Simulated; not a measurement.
Results of a calculation; reference values are marked as such.
U, 92 electrons, occupied as [Rn] 5f3 6d1 7s2.

Level of theory: Dirac Kohn-Sham, PBE, spin-unpolarised, spherical densities, point nucleus; open shells fill j = l - 1/2 first (a radial shooting solver on a logarithmic mesh with Libxc functionals).

Energy parts (hartree):
total: -28082.9349
kinetic: 34467.8571
electron-nucleus: -72547.0598
Hartree: 10474.9635
exchange-correlation: -478.6958

Orbitals (lengths in bohr, moments of r in powers of bohr; <r^-3> diverges for s and p1/2; r(90%) holds 90 % of the orbital's charge):
orbital,occ.,eigenvalue (hartree),<r^-3>,<r^2>,<r^4>,r(90%),small-component weight
1s1/2,2,-4256.846,-,0.0002613,1.953e-07,0.0253,1.28e-01
2s1/2,2,-794.9422,-,0.003852,0.00002653,0.0894,3.01e-02
2p1/2,2,-766.3088,-,0.002656,0.00001520,0.0775,3.02e-02
2p3/2,4,-625.5644,35330,0.003822,0.00002872,0.0910,2.55e-02
3s1/2,2,-200.6327,-,0.02492,0.0009441,0.217,1.03e-02
3p1/2,2,-187.6685,-,0.02240,0.0008018,0.209,1.03e-02
3p3/2,4,-155.2379,8762,0.02853,0.001275,0.235,8.89e-03
3d3/2,4,-134.8046,1559,0.02141,0.0008072,0.210,8.79e-03
3d5/2,6,-128.2295,1200,0.02304,0.0009218,0.217,8.44e-03
4s1/2,2,-51.10130,-,0.1157,0.01918,0.458,3.74e-03
4p1/2,2,-45.26958,-,0.1155,0.01957,0.462,3.64e-03
4p3/2,4,-36.81543,2310,0.1430,0.02984,0.513,3.11e-03
4d3/2,4,-27.55628,385.4,0.1425,0.03137,0.521,2.90e-03
4d5/2,6,-26.00256,288.7,0.1513,0.03525,0.536,2.77e-03
4f5/2,6,-13.83771,71.14,0.1453,0.03778,0.546,2.43e-03
4f7/2,8,-13.43302,66.58,0.1496,0.03999,0.554,2.38e-03
5s1/2,2,-11.32873,-,0.4985,0.3486,0.943,1.20e-03
5p1/2,2,-9.07029,-,0.5426,0.4204,0.989,1.10e-03
5p3/2,4,-7.07357,543.4,0.6727,0.6473,1.10,9.23e-04
5d3/2,4,-3.77797,74.69,0.8569,1.111,1.26,7.31e-04
5d5/2,6,-3.48225,55.15,0.9135,1.266,1.31,6.91e-04
6s1/2,2,-1.73783,-,2.433,8.513,2.10,2.91e-04
6p1/2,2,-1.08860,-,3.077,14.12,2.38,2.30e-04
6p3/2,4,-0.76449,84.16,4.058,24.98,2.75,1.75e-04
7s1/2,2,-0.15332,-,18.90,556.5,5.99,3.55e-05
5f5/2,3,-0.12360,5.645,2.827,21.17,2.45,2.91e-04
5f7/2,0,-0.09350,5.082,3.101,27.24,2.57,2.75e-04
6d3/2,1,-0.09251,4.692,12.27,301.9,5.08,6.21e-05
6d5/2,0,-0.07492,3.150,14.23,413.6,5.49,5.37e-05

The highest occupied level is 6d3/2 at -2.517 eV. The configuration is held as typed, so some empty levels lie below it. Summed over all electrons, <r^2> = 104.5 bohr^2, which gives a Langevin (diamagnetic) susceptibility term of -82.8 x 10^-6 cm^3/mol.

Time and hardware: the calculation behind this took 0.25 s on one thread (processor not recorded).
